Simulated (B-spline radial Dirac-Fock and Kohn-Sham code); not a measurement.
**Magnetic form factor of the 4d shell of U⁴⁸⁺**

System: the U⁴⁸⁺ ion in the configuration [Kr] 4d8.

Level of theory: Dirac-Fock densities; a radial finite-basis atomic code. ⟨j_K⟩ is the integral of the 4d radial density with the spherical Bessel function j_K(4πsr), s = sin θ/λ.

| s (Å⁻¹) | ⟨j0⟩ | ⟨j2⟩ | ⟨j4⟩ |
| --- | --- | --- | --- |
| 0 | 1.0000 | 0.0000 | 0.0000 |
| 0.1 | 0.9917 | 0.0033 | 0.0000 |
| 0.12 | 0.9880 | 0.0048 | 0.0000 |
| 0.14 | 0.9837 | 0.0065 | 0.0000 |
| 0.17 | 0.9760 | 0.0095 | 0.0000 |
| 0.2 | 0.9670 | 0.0131 | 0.0001 |
| 0.24 | 0.9527 | 0.0187 | 0.0001 |
| 0.29 | 0.9317 | 0.0270 | 0.0003 |
| 0.35 | 0.9018 | 0.0385 | 0.0006 |
| 0.41 | 0.8675 | 0.0516 | 0.0010 |
| 0.5 | 0.8087 | 0.0735 | 0.0022 |
| 0.59 | 0.7428 | 0.0972 | 0.0041 |
| 0.71 | 0.6475 | 0.1297 | 0.0080 |
| 0.85 | 0.5317 | 0.1659 | 0.0149 |
| 1.01 | 0.4021 | 0.2005 | 0.0262 |
| 1.21 | 0.2574 | 0.2283 | 0.0448 |
| 1.45 | 0.1238 | 0.2350 | 0.0710 |

Radial moments of the shell: ⟨r²⟩ = 0.1137, ⟨r⁴⟩ = 0.01893, ⟨r⁶⟩ = 0.004145 in powers of bohr.

Values without a named source are computed, but for edge energies of neutral atoms, which are taken from tables.
